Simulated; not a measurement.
BCl2Ph (C6H5BCl2), relaxed as a singlet with RKS PBE-D4/def2-SVP, starting from the GFN2-xTB geometry. Force threshold 0.02 eV/Å.

Start:

```xyz
14

B     1.122    0.665    1.994
Cl    0.254    0.938    3.458
Cl    2.832    0.883    2.027
C     0.389    0.232    0.691
C    -1.001    0.058    0.663
C    -1.652   -0.328   -0.492
C    -0.931   -0.552   -1.654
C     0.445   -0.387   -1.653
C     1.095   -0.001   -0.497
H    -1.568    0.232    1.566
H    -2.724   -0.455   -0.489
H    -1.439   -0.855   -2.557
H     1.011   -0.560   -2.556
H     2.168    0.128   -0.502
```

(1) Estimate the energy that the relaxation releases and the steps that it takes.

(2) Does the start keep its bonding and symmetry?

(3) Predict the relaxed structure.

Answers

(1) 0.14 eV, in 6 steps; 16 s on 2 threads of AMD EPYC 7R13 on a shared host. No frequencies were taken in this run, so the end may be a saddle point.

(2) By distances, no bond broke or formed. The bond that changes most is B1–Cl3, from 1.72 to 1.77 Å (atoms count from 1). Point group C2v at the start, C2v at the end, both within 0.05 Å.

(3) 
Cartesian coordinates in Å:
```
B 1.125 0.666 1.999
Cl 0.241 0.958 3.502
Cl 2.879 0.888 2.041
C 0.394 0.233 0.700
C -1.013 0.058 0.677
C -1.674 -0.332 -0.494
C -0.940 -0.557 -1.671
C 0.455 -0.390 -1.673
C 1.113 0.001 -0.500
H -1.588 0.234 1.599
H -2.767 -0.462 -0.492
H -1.459 -0.864 -2.592
H 1.030 -0.566 -2.594
H 2.205 0.131 -0.502
```
Bond lengths: 6 × C–C 1.40 to 1.42 Å; 2 × B–Cl 1.77 Å; 1 × B–C 1.55 Å; 5 × C–H 1.10 Å.
